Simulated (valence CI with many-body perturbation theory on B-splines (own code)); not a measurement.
**Fm86+: electric-dipole lines**

Computed by configuration interaction combined with many-body perturbation theory (CI+MBPT): four valence electrons over a frozen Dirac-Fock core [Ne], radial functions for each j: 11 s, 11 p, 9 d, 7 f, 5 g, 2 h, 1 i, with the one-electron correlation potential Σ1 (screened to all orders), the two-electron term Σ2, the three-electron term Σ3, Breit, model QED; selected single and double excitations, second order for the rest (own B-spline code, finite nucleus).

No measured spectrum was set against this ion. As an estimate, large intervals hold to a few tenths of a per cent, small ones and those within an open d or f shell to about a per cent.

Lines 201 to 250 of 275 in falling wavelength, among levels below 34882 × 10³ cm⁻¹, chosen from the strongest by gf and those to the six lowest levels. Wavelengths and rates use the calculated energies. Electric multipoles are in the length gauge, E1 and E2 with the static RPA response of the core. Weak lines are less certain than strong ones. Lines between different terms over intervals too small for the method are left out, as are lines whose strength nearly cancels. The highest levels of a list are the least certain.

Levels are named by their leading jj configuration (3d3/2^4 stands for four electrons in 3d with j = 3/2), which in mixed levels can hold well under half, so a name can repeat and another be missing. Letters in brackets count levels of one name in rising energy.

| λ vac (nm) | Upper | Lower | A (s⁻¹) | S (a.u.) |
| --- | --- | --- | --- | --- |
| 0.6234 | (3s^2 3p3/2 3d3/2) J=1 | (3s^2 3p1/2 3p3/2) J=1 | 7.52e+13 | 2.70e-02 |
| 0.6225 | (3s^2 3p3/2 3d3/2) J=2 | (3s^2 3p1/2 3p3/2) J=1 | 2.40e+13 | 1.43e-02 |
| 0.6223 | (3s^2 3p1/2 3d3/2) J=1 | (3s^2 3p1/2^2) J=0 | 8.77e+13 | 3.13e-02 |
| 0.6220 | (3s^2 3d3/2 3d5/2) J=1 | (3s^2 3p1/2 3d5/2) J=2 | 7.19e+13 | 2.56e-02 |
| 0.6219 | (3s 3p1/2 3d3/2^2) J=1 [b] | (3s 3p1/2^2 3d3/2) J=1 | 5.37e+13 | 1.91e-02 |
| 0.6204 | (3s 3p1/2 3d3/2^2) J=2 [b] | (3s 3p1/2^2 3d3/2) J=1 | 1.56e+13 | 9.18e-03 |
| 0.6176 | (3s 3p1/2 3p3/2 3d3/2) J=2 [d] | (3s 3p1/2^2 3p3/2) J=2 | 2.08e+13 | 1.21e-02 |
| 0.6156 | (3s 3p1/2 3p3/2 3d3/2) J=1 [d] | (3s 3p1/2^2 3p3/2) J=2 | 5.55e+11 | 1.92e-04 |
| 0.6120 | (3s^2 3d3/2^2) J=2 | (3s^2 3p1/2 3d3/2) J=2 | 3.40e+13 | 1.92e-02 |
| 0.6097 | (3s^2 3d3/2^2) J=2 | (3s 3p1/2^2 3p3/2) J=1 | 8.05e+09 | 4.50e-06 |
| 0.6003 | (3s^2 3d3/2^2) J=2 | (3s 3p1/2^2 3p3/2) J=2 | 1.04e+12 | 5.56e-04 |
| 0.5989 | (3s^2 3d3/2^2) J=0 [b] | (3s 3p1/2^2 3p3/2) J=1 | 7.79e+11 | 8.26e-05 |
| 0.5627 | (3s 3p1/2 3p3/2 3d5/2) J=2 [a] | (3s^2 3p1/2 3d3/2) J=2 | 7.89e+09 | 3.47e-06 |
| 0.5609 | (3s 3p1/2 3p3/2 3d5/2) J=2 [a] | (3s 3p1/2^2 3p3/2) J=1 | 6.76e+10 | 2.94e-05 |
| 0.5594 | (3s 3p1/2 3p3/2 3d5/2) J=3 [a] | (3s^2 3p1/2 3d3/2) J=2 | 3.72e+09 | 2.25e-06 |
| 0.5555 | (3s 3p1/2 3p3/2 3d5/2) J=3 [b] | (3s^2 3p1/2 3d3/2) J=2 | 1.59e+09 | 9.42e-07 |
| 0.5545 | (3s 3p1/2 3p3/2 3d5/2) J=1 [a] | (3s^2 3p1/2 3d3/2) J=2 | 8.88e+10 | 2.24e-05 |
| 0.5529 | (3s 3p1/2 3p3/2 3d5/2) J=2 [a] | (3s 3p1/2^2 3p3/2) J=2 | 3.55e+11 | 1.48e-04 |
| 0.5527 | (3s 3p1/2 3p3/2 3d5/2) J=1 [a] | (3s 3p1/2^2 3p3/2) J=1 | 4.52e+11 | 1.13e-04 |
| 0.5525 | (3s 3p1/2 3p3/2 3d5/2) J=2 [b] | (3s^2 3p1/2 3d3/2) J=2 | 4.09e+11 | 1.70e-04 |
| 0.5507 | (3s 3p1/2 3p3/2 3d5/2) J=2 [b] | (3s 3p1/2^2 3p3/2) J=1 | 2.41e+11 | 9.94e-05 |
| 0.5506 | (3s 3p1/2 3p3/2 3d5/2) J=3 [c] | (3s^2 3p1/2 3d3/2) J=2 | 2.17e+10 | 1.25e-05 |
| 0.5497 | (3s 3p1/2 3p3/2 3d5/2) J=3 [a] | (3s 3p1/2^2 3p3/2) J=2 | 1.64e+11 | 9.42e-05 |
| 0.5488 | (3s 3p1/2 3p3/2 3d5/2) J=1 [b] | (3s^2 3p1/2 3d3/2) J=2 | 1.53e+09 | 3.75e-07 |
| 0.5474 | (3s^2 3p3/2 3d5/2) J=2 | (3s^2 3p1/2 3p3/2) J=2 | 1.63e+11 | 6.59e-05 |
| 0.5470 | (3s 3p1/2 3p3/2 3d5/2) J=1 [b] | (3s 3p1/2^2 3p3/2) J=1 | 9.86e+10 | 2.39e-05 |
| 0.5459 | (3s 3p1/2 3p3/2 3d5/2) J=3 [b] | (3s 3p1/2^2 3p3/2) J=2 | 6.14e+09 | 3.45e-06 |
| 0.5449 | (3s 3p1/2 3p3/2 3d5/2) J=1 [a] | (3s 3p1/2^2 3p3/2) J=2 | 9.01e+09 | 2.16e-06 |
| 0.5446 | (3s 3p1/2 3p3/2 3d5/2) J=2 [c] | (3s^2 3p1/2 3d3/2) J=2 | 1.48e+10 | 5.90e-06 |
| 0.5445 | (3s^2 3p3/2 3d5/2) J=2 | (3s^2 3p1/2 3p3/2) J=1 | 3.36e+09 | 1.34e-06 |
| 0.5442 | (3s 3p1/2 3p3/2 3d5/2) J=3 [d] | (3s^2 3p1/2 3d3/2) J=2 | 3.20e+06 | 1.78e-09 |
| 0.5441 | (3s 3p1/2 3p3/2 3d5/2) J=1 [c] | (3s^2 3p1/2 3d3/2) J=2 | 2.07e+10 | 4.94e-06 |
| 0.5430 | (3s 3p1/2 3p3/2 3d5/2) J=2 [b] | (3s 3p1/2^2 3p3/2) J=2 | 4.03e+11 | 1.59e-04 |
| 0.5428 | (3s 3p1/2 3p3/2 3d5/2) J=2 [c] | (3s 3p1/2^2 3p3/2) J=1 | 1.46e+11 | 5.75e-05 |
| 0.5423 | (3s 3p1/2 3p3/2 3d5/2) J=1 [c] | (3s 3p1/2^2 3p3/2) J=1 | 3.31e+10 | 7.81e-06 |
| 0.5415 | (3s 3p1/2 3p3/2 3d5/2) J=0 | (3s 3p1/2^2 3p3/2) J=1 | 1.63e+12 | 1.28e-04 |
| 0.5411 | (3s 3p1/2 3p3/2 3d5/2) J=3 [c] | (3s 3p1/2^2 3p3/2) J=2 | 5.68e+11 | 3.11e-04 |
| 0.5408 | (3s^2 3p3/2 3d5/2) J=3 | (3s^2 3p1/2 3p3/2) J=2 | 3.45e+09 | 1.89e-06 |
| 0.5402 | (3s 3p1/2 3p3/2 3d5/2) J=2 [d] | (3s^2 3p1/2 3d3/2) J=2 | 7.02e+09 | 2.73e-06 |
| 0.5394 | (3s 3p1/2 3p3/2 3d5/2) J=1 [b] | (3s 3p1/2^2 3p3/2) J=2 | 2.53e+11 | 5.89e-05 |
| 0.5385 | (3s 3p1/2 3p3/2 3d5/2) J=2 [d] | (3s 3p1/2^2 3p3/2) J=1 | 1.33e+11 | 5.12e-05 |
| 0.5369 | (3s^2 3p3/2 3d5/2) J=1 | (3s^2 3p1/2 3p3/2) J=2 | 2.45e+11 | 5.61e-05 |
| 0.5354 | (3s 3p1/2 3p3/2 3d5/2) J=2 [c] | (3s 3p1/2^2 3p3/2) J=2 | 5.15e+10 | 1.95e-05 |
| 0.5349 | (3s 3p1/2 3p3/2 3d5/2) J=3 [d] | (3s 3p1/2^2 3p3/2) J=2 | 4.82e+09 | 2.55e-06 |
| 0.5349 | (3s 3p1/2 3p3/2 3d5/2) J=1 [c] | (3s 3p1/2^2 3p3/2) J=2 | 1.39e+10 | 3.15e-06 |
| 0.5340 | (3s^2 3p3/2 3d5/2) J=1 | (3s^2 3p1/2 3p3/2) J=1 | 1.42e+10 | 3.20e-06 |
| 0.5311 | (3s 3p1/2 3p3/2 3d5/2) J=2 [d] | (3s 3p1/2^2 3p3/2) J=2 | 2.36e+11 | 8.74e-05 |
| 0.5293 | (3s^2 3d3/2 3d5/2) J=2 | (3s^2 3p1/2 3d3/2) J=2 | 4.03e+10 | 1.47e-05 |
| 0.5279 | (3s^2 3d3/2 3d5/2) J=1 | (3s^2 3p1/2 3d3/2) J=2 | 7.34e+09 | 1.60e-06 |
| 0.5277 | (3s^2 3d3/2 3d5/2) J=2 | (3s 3p1/2^2 3p3/2) J=1 | 2.11e+10 | 7.64e-06 |

The run behind this needed 3 min of wall time on one thread of Arm Neoverse V2. The host was shared with other jobs.
